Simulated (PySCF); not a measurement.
A GIAO shielding run with PySCF (density fitting, scalar relativity only through the core potential, gas phase) on Pd(AsH3)(CO)3 (SMILES [O+]#[C-]->[Pd](<-[AsH3])(<-[C-]#[O+])<-[C-]#[O+]):

```
$ OMP_NUM_THREADS=1 python probes_run.py task.json out

{"job": {"kind": "nmr", "xc": "B3LYP", "basis": {"default": "pcSseg-1", "Pd": "def2-TZVP"}, "pop": false}, "charge": 0, "multiplicity": 1}
Pd    -0.017839     0.013040    -0.768583
As     0.071952    -0.089978     1.782207
H      0.568292     1.092881     2.592285
H      0.910656    -1.116764     2.519166
H     -1.175852    -0.310704     2.616095
C      1.864286     0.038883    -1.352749
O      2.935504     0.058415    -1.738022
C     -0.998857     1.690715    -1.112387
O     -1.563057     2.652124    -1.343409
C     -0.981216    -1.603052    -1.366352
O     -1.515819    -2.511060    -1.797370
```

Hardware: 1 thread of an Intel Xeon Platinum 8488C, shared host.

**Question.** How large is the calculation?

**Answer.** 96 electrons, 198 basis functions and 1149 auxiliary functions.

**Question.** How long does it take, and how much memory does it need?

**Answer.** 31 s of wall time, with 16 SCF cycles and 5 response iterations; peak memory 1.3 GiB. Times on a shared host scatter by some tens of per cent.

**Question.** And these other runs on the same molecule and hardware: GIAO shielding at PBE0/pcSseg-1 (def2-TZVP on Pd)?

**Answer.** PBE0/pcSseg-1 (def2-TZVP on Pd): 198 functions, 45 s.
